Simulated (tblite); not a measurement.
Input of a run (GFN2-xTB geometry optimisation, gas phase (tblite 0.8.0)), started from a force field or distance geometry:
```
{"job": {"kind": "relax", "xc": "GFN2-xTB", "basis": "xTB"}, "charge": 0, "multiplicity": 1}
C     -3.660700     0.703300    -0.930100
C     -2.476000     1.203200    -1.280100
Si    -0.985000     1.316800    -0.192100
P      0.433600    -0.204100    -0.842800
Si    -0.495200    -1.875400     0.258900
Si     1.873100     0.260700     0.726300
N      3.158500    -0.899800     0.594700
C      4.052900    -0.679900    -0.302700
H     -4.474800     0.676200    -1.651800
H     -3.888400     0.315800     0.067000
H     -2.318100     1.572200    -2.278500
H     -0.371200     2.644100    -0.395400
H     -1.371700     1.180500     1.241600
H     -0.798600    -1.517700     1.654700
H     -1.769200    -2.215700    -0.423800
H      0.378500    -3.067300     0.218900
H      1.312400     0.224900     2.096700
H      2.457900     1.591200     0.461400
H      4.876700    -1.397400    -0.418800
H      4.060300     0.179400    -0.993800
```

Output (eV, eV/Å):
```
step      E/eV     max force
  0    -628.84916    2.286
  1    -628.93198    2.026
  2    -628.97839    0.254
  3    -628.98899    0.234
  4    -629.00461    0.360
  5    -629.02260    0.427
  6    -629.04218    0.404
  7    -629.05814    0.304
  8    -629.07252    0.306
  9    -629.08784    0.345
 10    -629.10305    0.307
 11    -629.11593    0.259
 12    -629.12578    0.202
 13    -629.13520    0.303
 14    -629.14699    0.403
 15    -629.15861    0.348
 16    -629.16576    0.177
 17    -629.16991    0.130
 18    -629.17331    0.167
 19    -629.17632    0.191
 20    -629.17903    0.139
 21    -629.18141    0.170
 22    -629.18370    0.174
 23    -629.18594    0.135
 24    -629.18775    0.116
 25    -629.18870    0.061
 26    -629.18919    0.071
 27    -629.18978    0.078
 28    -629.19079    0.124
 29    -629.19233    0.145
 30    -629.19398    0.109
 31    -629.19515    0.072
 32    -629.19588    0.063
 33    -629.19663    0.081
 34    -629.19767    0.093
 35    -629.19887    0.086
 36    -629.19993    0.080
 37    -629.20092    0.079
 38    -629.20208    0.101
 39    -629.20346    0.102
 40    -629.20464    0.071
 41    -629.20534    0.063
 42    -629.20576    0.045
 43    -629.20618    0.053
 44    -629.20686    0.063
 45    -629.20747    0.063
 46    -629.20802    0.059
 47    -629.20846    0.050
 48    -629.20889    0.045
 49    -629.20925    0.041
 50    -629.20952    0.040
 51    -629.20974    0.032
 52    -629.20997    0.038
 53    -629.21026    0.039
 54    -629.21056    0.038
 55    -629.21081    0.041
 56    -629.21100    0.040
 57    -629.21120    0.038
 58    -629.21146    0.039
 59    -629.21177    0.042
 60    -629.21207    0.045
 61    -629.21237    0.040
 62    -629.21264    0.039
 63    -629.21284    0.040
 64    -629.21300    0.029
 65    -629.21317    0.031
 66    -629.21339    0.038
 67    -629.21359    0.030
 68    -629.21373    0.026
 69    -629.21384    0.024
 70    -629.21397    0.029
 71    -629.21415    0.036
 72    -629.21433    0.034
 73    -629.21446    0.029
 74    -629.21456    0.031
 75    -629.21468    0.029
 76    -629.21483    0.033
 77    -629.21498    0.030
 78    -629.21508    0.034
 79    -629.21519    0.044
 80    -629.21536    0.036
 81    -629.21561    0.037
 82    -629.21590    0.041
 83    -629.21617    0.037
 84    -629.21645    0.040
 85    -629.21686    0.058
 86    -629.21747    0.070
 87    -629.21815    0.051
 88    -629.21866    0.043
 89    -629.21905    0.043
 90    -629.21946    0.054
 91    -629.22002    0.065
 92    -629.22067    0.057
 93    -629.22118    0.104
 94    -629.22158    0.046
 95    -629.22193    0.038
 96    -629.22225    0.039
 97    -629.22262    0.040
 98    -629.22306    0.046
 99    -629.22354    0.053
100    -629.22408    0.048
101    -629.22458    0.055
102    -629.22499    0.057
103    -629.22550    0.060
104    -629.22610    0.057
105    -629.22690    0.076
106    -629.22752    0.078
107    -629.22832    0.075
108    -629.22896    0.076
109    -629.22954    0.036
110    -629.22996    0.039
111    -629.23034    0.040
112    -629.23083    0.061
113    -629.23137    0.057
114    -629.23161    0.053
115    -629.23198    0.067
116    -629.23217    0.039
117    -629.23243    0.038
118    -629.23271    0.039
119    -629.23290    0.033
120    -629.23310    0.034
121    -629.23325    0.036
122    -629.23334    0.018
123    -629.23341    0.017
124    -629.23349    0.016
125    -629.23360    0.021
126    -629.23372    0.026
127    -629.23384    0.028
128    -629.23398    0.027
129    -629.23413    0.021
130    -629.23426    0.026
131    -629.23436    0.024
132    -629.23444    0.018
133    -629.23450    0.019
134    -629.23457    0.014
135    -629.23463    0.013
136    -629.23467    0.011
137    -629.23469    0.012
138    -629.23472    0.012
139    -629.23474    0.009
```

Summarise the run.

The energy falls by 37.2 kJ/mol over 139 L-BFGS steps, the largest force on an atom goes from 2.29 to 0.009 eV/Å, and the atoms move by 0.583 Å rms after alignment. Among the bonds, Si3–P4 and P4–Si6 change most and about equally (+0.051 Å). Bonds longer at the end by more than 0.005 Å: 5 of 19; shorter: 14. Among the angles that change most is Si6–N7–C8, from 117.0° to 134.7°. Among the dihedrals that turn most is Si5–P4–Si6–N7, from 79° to 50°. The energy never rose by more than 1e-5 eV on the way. The first step brought 21 % of the lowering.

What are the final bond lengths?

C1=C2 1.323 Å, C2–Si3 1.880 Å, Si3–P4 2.230 Å, P4–Si5 2.227 Å, P4–Si6 2.230 Å, Si6–N7 1.715 Å, N7=C8 1.249 Å, C1–H9 1.080 Å, C1–H10 1.078 Å, C2–H11 1.084 Å, Si3–H12 1.468 Å, Si3–H13 1.469 Å, Si5–H14 1.465 Å, Si5–H15 1.464 Å, Si5–H16 1.461 Å, Si6–H17 1.462 Å, Si6–H18 1.467 Å, C8–H19 1.087 Å, C8–H20 1.092 Å. Numbering counts from 1 in the input's order; the species is `C=C[SiH2]P([SiH3])[SiH2]N=C`.

Time: 1.5 s wall. Hardware: one thread, Arm Neoverse V2 (aarch64), no GPU, shared host.

Its GFN2-xTB frequencies are all real (lowest 19 cm⁻¹). The numbers are those of one conformer. 3 starts were optimised and ended at 0.00, 0.03 and 0.40 kcal/mol (GFN2-xTB); the lowest of these is shown.

The numbers are calculated, not measured.
